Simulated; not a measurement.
`C[CH2][Ga]([F])[F]` + H₂S → `[F][Ga]([F])[SH]` + `CC` at 700 K and 1 bar (ligand exchange at a Ga–C bond).

Isolated molecules relaxed with PBE0-D4/def2-TZVP; ΔE leaves out vibrations. CCSD(T)/CBS adds triple-zeta CCSD(T) − MP2 to the extrapolated MP2 energy (def2 sets, frozen cores). This one scheme is used for every species. For Ga outer-core shells are correlated without core-valence functions, which leaves a few kJ/mol of doubt a bond. Scalar relativity is left out up to krypton. One conformer a species, not always the lowest.

| species | CCSD(T)/CBS energy (Eh) | H − E (kJ/mol) | S (J/(mol·K)) |
| --- | --- | --- | --- |
| `C[CH2][Ga]([F])[F]` | -2202.73789 | 257.3 | 478.1 |
| H₂S | -398.97279 | 64.8 | 236.9 |
| `[F][Ga]([F])[SH]` | -2522.02273 | 89.9 | 404.2 |
| `CC` | -79.71954 | 238.1 | 289.3 |

H − E and S are ideal-gas, rigid-rotor, harmonic terms from PBE0-D4/def2-TZVP, for one conformer and one mirror image of each species. 1 Eh = 2625.50 kJ/mol, R = 8.31446 J/(mol·K).

By hand: ΔE, ΔH, ΔS and ΔG.

ΔE = (-2522.02273) + (-79.71954) − (-2202.73789) − (-398.97279) = -0.03159 Eh = -82.9 kJ/mol. Δ(H − E) = 89.9 + 238.1 − 257.3 − 64.8 = 5.9, so ΔH = -77.0 kJ/mol. ΔS = 404.2 + 289.3 − 478.1 − 236.9 = -21.5 J/(mol·K). ΔG = -77.0 − 700 × (-21.5)/1000 = -62.0 kJ/mol.

By hand: the equilibrium constant, and the temperature at which ΔG would vanish if ΔH and ΔS stayed fixed.

log₁₀ K = −ΔG/(RT ln 10) = 4.6. ΔG = 0 at ΔH/ΔS = 3581 K, far beyond where these terms or the molecules hold.

ΔH outweighs TΔS. A doubt of 5 kJ/mol in ΔE shifts log₁₀ K by 0.4 here. Other conformers and mirror images would add mixing entropy, several J/(mol·K) or more a flexible species. Modes under 60 cm⁻¹, often nearly free rotors, make the harmonic entropy too high. These are equilibria of isolated gas molecules and say nothing of rates. Largest T1 diagnostic: 0.014 (customary marks: 0.02 for closed shells, 0.045 for open ones).

Wall-clock times of runs on species here (3 to 10 atoms): PBE0-D4/def2-TZVP relaxation (4 runs), 0.6 to 52 s each; PBE0-D4/def2-TZVP vibrational analysis (4 runs), 2.9 s to 2.6 min each. They ran on 2 to 4 threads of Arm Neoverse V1 (where recorded). Some hosts were shared with other jobs. The program was a development build.
